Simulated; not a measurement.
Reactions of CH3Cl2Ga (`[CH3][Ga]([Cl])[Cl]`).

Computed with an electronic-structure code on PBE0-D4/def2-TZVP structures; ΔE is electronic, products minus reactants. CCSD(T)/CBS adds triple-zeta CCSD(T) − MP2 to the extrapolated MP2 energy (def2 sets, frozen cores). This one scheme is used for every species. Elements past krypton have def2 core potentials. For Br, Ga, I, In outer-core shells are correlated without core-valence functions, which leaves a few kJ/mol of doubt a bond. Scalar relativity is left out up to krypton. Each species was taken in one conformer, which may not be the lowest.

```json
{"reaction": "`[CH3][Ga]([Cl])[Cl]` + CH₃NH₂ → `C[NH][Ga]([Cl])[Cl]` + CH₄", "HF/CBS(def2) (kcal/mol)": "-11.3"}
{"reaction": "`[CH3][Ga]([Cl])[Cl]` + `N=C=O` → `O=C=[N][Ga]([Cl])[Cl]` + CH₄", "HF/CBS(def2) (kcal/mol)": "-22.2"}
{"reaction": "`[CH3][Ga]([Cl])[Cl]` + `C[O][Al]([OH])[F]` → `C[O][Ga]([CH3])[Cl]` + `[OH][Al]([F])[Cl]`", "HF/CBS(def2) (kcal/mol)": "11.7"}
{"reaction": "`[CH3][Ga]([Cl])[Cl]` + `CB(N)N` → `CNB(C)N` + `[Cl][GaH][Cl]`", "HF/CBS(def2) (kcal/mol)": "17.9"}
{"reaction": "`[CH3][Ga]([Cl])[Cl]` + `CB(F)I` → `[Cl][Ga]([Cl])[I]` + `CB(C)F`", "HF/CBS(def2) (kcal/mol)": "-19.1"}
{"reaction": "`[CH3][Ga]([Cl])[Cl]` + SiH₄ → `[SiH3][Ga]([Cl])[Cl]` + CH₄", "HF/CBS(def2) (kcal/mol)": "-6.0"}
{"reaction": "`[CH3][Ga]([Cl])[Cl]` + `[OH][InH][Cl]` → `C[O][InH][Cl]` + `[Cl][GaH][Cl]`", "HF/CBS(def2) (kcal/mol)": "21.7"}
{"reaction": "`[CH3][Ga]([Cl])[Cl]` + H₂O → `[OH][Ga]([Cl])[Cl]` + CH₄", "HF/CBS(def2) (kcal/mol)": "-15.9"}
{"reaction": "`[CH3][Ga]([Cl])[Cl]` + `CC` → `C[CH2][Ga]([CH3])[Cl]` + HCl", "HF/CBS(def2) (kcal/mol)": "39.7"}
{"reaction": "`[CH3][Ga]([Cl])[Cl]` + HBr → `[Cl][Ga]([Cl])[Br]` + CH₄", "HF/CBS(def2) (kcal/mol)": "-32.6"}
```

**Question.** Give the CCSD(T)/CBS values in the same order. (An estimate is asked.)

**Answer.** The program gave: -11.3, -16.5, 8.6, 20.8, -13.8, -6.9, 26.3, -11.5, 31.9, -27.6 kcal/mol.

Largest T1 diagnostic: 0.018, for `N=C=O`.

Wall-clock times of runs on species here (2 to 14 atoms): PBE0-D4/def2-TZVP relaxation (26 runs), 0.65 s to 2.2 min each on 2 to 4 threads, plus one NVIDIA H100 GPU for 2 of the runs; PBE0-D4/def2-TZVP vibrational analysis (25 runs), 0.8 s to 4 min each on 2 to 4 threads, plus one NVIDIA H100 GPU for 2 of the runs. They ran on various AMD EPYC, Arm Neoverse and Intel Xeon processors (where recorded). Some hosts and some GPUs were shared, so the times are rough. The program was a development build.
